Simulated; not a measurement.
# Molecular dynamics of ClH₇OW

Input file:

```yaml
crystal:
  periodic: [false, false, false]
  atoms:
    - { symbol: W, position_ang: [-0.160679, 0.306106, 0.336891] }
    - { symbol: H, position_ang: [0.541471, 0.13816, 2.025437] }
    - { symbol: H, position_ang: [1.171876, -0.748821, 0.368921] }
    - { symbol: H, position_ang: [-0.102414, 1.538464, -0.83059] }
    - { symbol: O, position_ang: [-2.031741, 0.061016, 0.533521] }
    - { symbol: H, position_ang: [-2.620672, -0.694907, 0.350659] }
    - { symbol: H, position_ang: [-0.375519, -1.235088, -0.31098] }
    - { symbol: H, position_ang: [0.714999, 0.011211, -1.078701] }
    - { symbol: Cl, position_ang: [1.762552, 2.140434, 1.000679] }
    - { symbol: H, position_ang: [1.084128, 0.941725, 1.821961] }
basis:
  gaussian: { orbitals: def2-SVP }
hamiltonian:
  xc: blyp
  dispersion: d4
md:
  timestep: 0.5
  n_steps: 200
  ensemble: nve
  temperature: 300.0
  initial_velocities: maxwell_boltzmann
  seed: 11142
```

Launched with:

```bash
$ dft run input.yaml --threads 2 --pin off --max-ram 3072MiB --backend cpu --events-out ev --progress --plain --runs-dir out
```

It starts at the highest image of a converged band, a first-order saddle point between two minima.

Output, in part (step lines, the closing report, with atoms numbered from 0):

```
md step     0: t =     0.00 fs  T =   300.0 K  F+E_penalty+E_count = -16501.90154912 eV  E_kin = 0.310224 eV  conserved = -16501.59132512 eV  (34 SCF iters)
[... lines left out ...]
Total energy: -16501.78392194 eV, -606.4293738204 hartree
Atom 0 at    -0.242088     0.256829     0.317202 Å, force    -0.387657    -0.605464     1.824955 eV/Å
Atom 1 at     0.422057     0.260572     1.956860 Å, force    -0.246101     0.227013    -0.472822 eV/Å
Atom 2 at     1.117415    -0.760194     0.608398 Å, force    -0.121271     0.226419    -0.073924 eV/Å
Atom 3 at     0.006383     1.565935    -0.749695 Å, force    -0.213965     0.229205     0.059005 eV/Å
Atom 4 at    -2.096206    -0.127327     0.472704 Å, force    -0.472485    -0.555604    -0.281599 eV/Å
Atom 5 at    -2.726420    -0.869637     0.246274 Å, force     0.824247     0.700508     0.169663 eV/Å
Atom 6 at    -0.136046    -1.281845    -0.378807 Å, force    -0.295371     0.267196    -0.039636 eV/Å
Atom 7 at     0.708036     0.103808    -0.979259 Å, force     1.002109    -0.360134    -1.153286 eV/Å
Atom 8 at     2.186470     2.458424     1.115920 Å, force    -0.001723     0.295854    -0.627879 eV/Å
Atom 9 at     1.984531     1.725389     2.146315 Å, force    -0.087783    -0.424993     0.595525 eV/Å
Dipole moment:    -0.324958    -0.002601     0.248702 e Å
```

The steps, from the saved trajectory:

```tsv
time (fs)	T (K)	potential energy less start (eV)	conserved less start (meV/atom)
0	300	0.000	0.00
3	159	0.148	0.16
6	114	0.193	0.15
9	195	0.108	0.02
12	85	0.224	0.18
15	176	0.129	0.10
18	255	0.047	0.04
21	149	0.158	0.17
24	209	0.095	0.13
27	252	0.050	0.03
30	144	0.164	0.18
33	225	0.078	0.08
36	221	0.083	0.07
39	163	0.144	0.16
42	232	0.072	0.11
45	242	0.060	0.05
48	190	0.115	0.16
51	279	0.022	0.08
54	217	0.087	0.09
57	173	0.132	0.15
60	241	0.062	0.09
63	196	0.108	0.09
66	227	0.077	0.12
69	288	0.014	0.10
72	230	0.074	0.09
75	217	0.087	0.14
78	239	0.064	0.09
81	174	0.132	0.12
84	237	0.066	0.09
87	240	0.063	0.13
90	216	0.088	0.09
93	236	0.067	0.13
96	244	0.059	0.10
99	186	0.119	0.12
```

All steps were run. The conserved energy stayed within 0.19 meV per atom of its start (net change 0.14 meV per atom), so the integration is sound. A run of 0.1 ps of so small a system gives no equilibrium averages. The orbitals stay closed-shell, which can raise the energy where a bond breaks towards radicals; this wasn't checked here.

Between its relaxed ends the band would form H2–H10 and break W1–H2, Cl9–H10. These pairs go: H2–H10 0.99 → 2.15 Å, W1–H2 1.84 → 1.77 Å, Cl9–H10 1.60 → 1.28 Å. In the last frame they stand as before the step (other bonds may differ from the relaxed reactants and products). Also parted: W1–Cl9 2.74 → 3.37 Å, W1–H10 2.04 → 3.23 Å. It ends as ClH + H6OW. Pairs count as bonded within 1.25 times the sum of covalent radii (0.12 Å more for H–H).

Last frame:

```xyz
10
Properties=species:S:1:pos:R:3
W -0.242 0.257 0.317
H 0.422 0.261 1.957
H 1.117 -0.760 0.608
H 0.006 1.566 -0.750
O -2.096 -0.127 0.473
H -2.726 -0.870 0.246
H -0.136 -1.282 -0.379
H 0.708 0.104 -0.979
Cl 2.187 2.458 1.116
H 1.984 1.725 2.146
```

The run took 6.9 min on 2 threads of Arm Neoverse V2 (shared host), peak memory 0.13 GiB.
